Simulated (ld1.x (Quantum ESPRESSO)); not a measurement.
**Configuration tests for Pa (Z = 91) (TM semilocal)**

```json
{
 "Element": "Pa (Z = 91)",
 "Generator": "ld1.x (Quantum ESPRESSO) 7.5",
 "Type": "norm-conserving Troullier–Martins (semilocal form)",
 "Functional": "PBE",
 "Relativity": "scalar-relativistic",
 "Frozen core": "[Rn]",
 "Valence charge": "5",
 "Reference configuration": "5f2 6d1 7s0 7p0 (charge +2)",
 "Partial waves": "7s (bound, empty): rc 3.35 bohr; 7p (bound, empty): rc 4.20 bohr; 5f (bound): rc 1.10 bohr; 6d (bound): rc 2.55 bohr",
 "Local potential": "the d channel",
 "Core correction": "none"
}
```

Energies are relative to the spin-unpolarised reference configuration 5f2 6d1 7s0 7p0; without spin polarisation the order of configurations can differ from experiment.

```
valence configuration  charge  ΔE all-electron (eV)  error AE − PS (meV)
      5f2 6d1 7s2 7p0       0               -18.413                 +525
      5f2 6d1 7s1 7p0      +1               -11.825                 +215
      5f2 6d0 7s0 7p0      +3                17.887                 +303
      5f1 6d1 7s2 7p0      +1               -11.098                 +249
      5f2 6d0 7s2 7p0      +1               -13.031                 +392
      5f1 6d0 7s0 7p0      +4                48.929                 -197
```

Task: What are ΔE and the potential's error for 5f2 6d1 7s1.5 7p0?

Result: ΔE = -15.740 eV all-electron; the error (AE − PS) is +377 meV.

The run behind this took 1.8 s of wall time on one thread (processor not recorded).
